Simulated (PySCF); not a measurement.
NICS in rings of unrelated molecules.

Probes without a nucleus sit at each ring's centroid and 1 Å off its mean plane on both sides; NICS is minus the shielding there, NICSzz its component along the normal. Level: GIAO PBE0/pcSseg-1 (PySCF, non-relativistic, gas phase) on the GFN2-xTB geometries, one conformer each. Atom numbers follow the mapped SMILES.

Question: Order these rings by mean NICS(1)zz, lowest (most negative) first (ppm).
A. ring C2–C3–P4–C5–C6–P9 in `[CH3:1][c:2]1[cH:3][p:4][cH:5][c:6]([CH:7]=[O:8])[p:9]1`
B. ring N4–N5–C6–C7–C8 in `[CH2:1]=[CH:2][CH2:3][n:4]1[n:5][cH:6][cH:7][c:8]1[CH:9]=[O:10]`
C. ring N3–C4–C5–N6–C7 in `[F:1][SiH2:2][n:3]1[cH:4][cH:5][n:6][cH:7]1`
D. ring C2–C7–C8 in `[OH:1][C:2]1([C:3]([F:4])([F:5])[F:6])[CH2:7][CH2:8]1`
E. ring C2–C3–C4–C7–N8 in `[CH3:1][C@@H:2]1[CH:3]=[C:4]([C:5]#[N:6])[CH2:7][N:8]1[CH:9]=[O:10]`
F. ring C4–C5–C6–N7–N8–C9 in `[CH3:1][C:2](=[O:3])[c:4]1[cH:5][cH:6][n:7][n:8][c:9]1[CH3:10]`
G. ring C3–C4–C5–N6 in `[F:1][CH2:2][C@H:3]1[CH2:4][CH2:5][NH:6]1`

Answer: C (-31.0), B (-29.8), F (-26.8), A (-23.9), D (-21.4), E (-2.1), G (3.3).

| SMILES | ring | NICS(0) | NICS(1) | NICS(1)zz | HOMA | rms pucker (Å) | ring atoms with four or more neighbours |
| --- | --- | --- | --- | --- | --- | --- | --- |
| F[SiH2]n1ccnc1 | 5-membered ring with 2 N; formal bonds all aromatic | -12.8 | -11.3 | -31.0 | 0.84 | 0.00 | 0 |
| C=CCn1nccc1C=O | 5-membered ring with 2 N; formal bonds all aromatic | -12.5 | -11.9 | -29.8 | 0.98 | 0.00 | 0 |
| CC(=O)c1ccnnc1C | 6-membered ring with 2 N; formal bonds all aromatic | -5.8 | -11.3 | -26.8 | 0.96 | 0.01 | 0 |
| Cc1cpcc(C=O)p1 | 6-membered ring with 2 P; formal bonds all aromatic | -6.2 | -9.9 | -23.9 | 0.82 | 0.00 | 0 |
| OC1(C(F)(F)F)CC1 | 3-membered carbocycle; formal bonds all single | -41.2 | -8.1 | -21.4 | – | 0.00 | 3 |
| C[C@@H]1C=C(C#N)CN1C=O | 5-membered ring with N; formal bonds 1 double, 4 single | -4.5 | -2.8 | -2.1 | – | 0.03 | 2 |
| FC[C@H]1CCN1 | 4-membered ring with N; formal bonds all single | -1.0 | 0.5 | 3.3 | – | 0.08 | 3 |

NICS(0) gives another order. The isotropic NICS(1) gives another order. Over the 4 rings with a HOMA value its correlation coefficient with NICS(1)zz is -0.32. HOMA uses Krygowski's 1993 parameters; it is left out where a ring has a four-coordinate atom, a triple bond, no multiple bond or a kind of bond without parameters. NICS(1) and NICS(1)zz are means over the two faces.

Run times: 7 timed runs behind this (PBE0/pcSseg-1 NMR shielding; inputs of 12 to 18 atoms) took 19 s to 2.2 min of wall time each (median 36 s), on one thread of various Arm Neoverse and Intel Xeon processors (where recorded). Some hosts were shared with other jobs.
